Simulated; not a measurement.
Species: the hassium ion Hs+. Configuration: [Rn] 5f13 6d5 7s2 7p1 (not the ground configuration). Method: scalar-relativistic Kohn-Sham, r2SCAN, spin-polarised, spherical densities, finite nucleus; open shells are filled with parallel spins first (spin-orbit coupling, left out, can overturn this in heavy ions); meta-GGA in the generalised Kohn-Sham scheme; Fermi nuclear charge, rms radius 5.97 fm (estimated from 0.836 A^(1/3) + 0.57 fm); computed with a radial shooting solver on a logarithmic mesh with Libxc functionals.

Unscreened Slater integrals over Kohn-Sham orbitals (eV). They are taken over the spin-up orbitals.

integral,value
"F0(7p,7p)",7.1704
"F2(7p,7p)",3.9125
"F0(7p,7s)",8.1489
"G1(7p,7s)",4.2400
"F0(7p,6d)",8.6521
"F2(7p,6d)",3.1605
"G1(7p,6d)",1.5765
"G3(7p,6d)",1.2495
"F0(7p,5f)",9.3544
"F2(7p,5f)",1.3715
"G2(7p,5f)",0.32821
"G4(7p,5f)",0.29772
"F0(7s,7s)",9.9925
"F0(7s,6d)",11.203
"G2(7s,6d)",3.8929
"F0(7s,5f)",12.746
"G3(7s,5f)",0.62072
"F0(6d,6d)",13.573
"F2(6d,6d)",7.2419
"F4(6d,6d)",4.8540
"F0(6d,5f)",16.946
"F2(6d,5f)",5.1077
"F4(6d,5f)",2.5628
"G1(6d,5f)",1.8668
"G3(6d,5f)",1.6405
"G5(6d,5f)",1.3124
"F0(5f,5f)",31.140
"F2(5f,5f)",15.818
"F4(5f,5f)",10.514
"F6(5f,5f)",7.7992

Derived for the open shells (J is the average intra-shell exchange parameter used in DFT+U). 5f: F4/F2 = 0.665, F6/F2 = 0.493, J = (286 F2 + 195 F4 + 250 F6)/6435 = 1.325 eV. 6d: Racah B = F2/49 - 5 F4/441 = 0.09276 eV, C = 35 F4/441 = 0.3852 eV, C/B = 4.15, F4/F2 = 0.670, J = (F2 + F4)/14 = 0.8640 eV. 7p: J = F2/5 = 0.7825 eV.

The run behind this took 0.45 s of wall time on one thread (processor not recorded).
